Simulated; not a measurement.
Results of a calculation; reference values are marked as such.
Cm30+, 66 electrons, occupied as [Kr] 4d10 4f14 5s2 5p4 (the NIST ground configuration). Code: a radial shooting solver on a logarithmic mesh with Libxc functionals. Model: non-relativistic Kohn-Sham, PBE, spin-polarised, spherical densities, point nucleus; open shells are filled with parallel spins first (spin-orbit coupling, left out, can overturn this in heavy ions); relativity is left out, which matters for an element this heavy.

Unscreened Slater integrals over Kohn-Sham orbitals (cm^-1). They are taken over the spin-up orbitals.

integral,value
"F0(5p,5p)",300030
"F2(5p,5p)",162000
"F0(5p,5s)",302700
"G1(5p,5s)",209890
"F0(5p,4f)",369480
"F2(5p,4f)",116840
"G2(5p,4f)",32987
"G4(5p,4f)",31737
"F0(5s,5s)",305500
"F0(5s,4f)",374340
"G3(5s,4f)",33345
"F0(4f,4f)",632570
"F2(4f,4f)",331940
"F4(4f,4f)",215770
"F6(4f,4f)",157580

Derived for the open shells (J is the average intra-shell exchange parameter used in DFT+U). 5p: J = F2/5 = 32400 cm^-1.

The calculation behind this needed 0.21 s on one thread (processor not recorded).
